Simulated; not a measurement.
Values are calculated unless marked as measured or tabulated.
C5+, 1 electrons, occupied as 1s1 (the NIST ground configuration).

Code: a radial shooting solver on a logarithmic mesh with Libxc functionals. Model: scalar-relativistic Kohn-Sham, PBE, spin-polarised, spherical densities, finite nucleus; open shells are filled with parallel spins first; Fermi nuclear charge, rms radius 2.4702 fm.

Energy parts (eV):
part                    energy
total                 -489.161
kinetic                489.462
electron-nucleus      -979.482
Hartree                 50.887
exchange-correlation   -50.029

Orbitals (lengths in bohr, moments of r in powers of bohr; r(90%) holds 90 % of the orbital's charge):
orbital  occ.  eigenvalue (eV)  r(90%)  <1/r>    <r^2>
1s up       1        -452.0544   0.447  5.999  0.08433

The highest occupied level is 1s up at -452.05 eV. For comparison, the ionisation energy in NIST's Atomic Spectra Database is 489.99 eV (theoretical). In exact Kohn-Sham theory the highest level is minus the ionisation energy, but local and semilocal functionals leave it too shallow, through self-interaction and a potential that decays too fast; potentials with the right tail come closer. The spin density at the nucleus is 70.36 e/bohr^3 (1s 70.36). Summed over all electrons, <r^2> = 0.08433 bohr^2, which gives a Langevin (diamagnetic) susceptibility term of -0.0668 x 10^-6 cm^3/mol. Spin moment in Bohr magnetons: 1.

Timing: the calculation behind this took 0.04 s on one thread (processor not recorded).
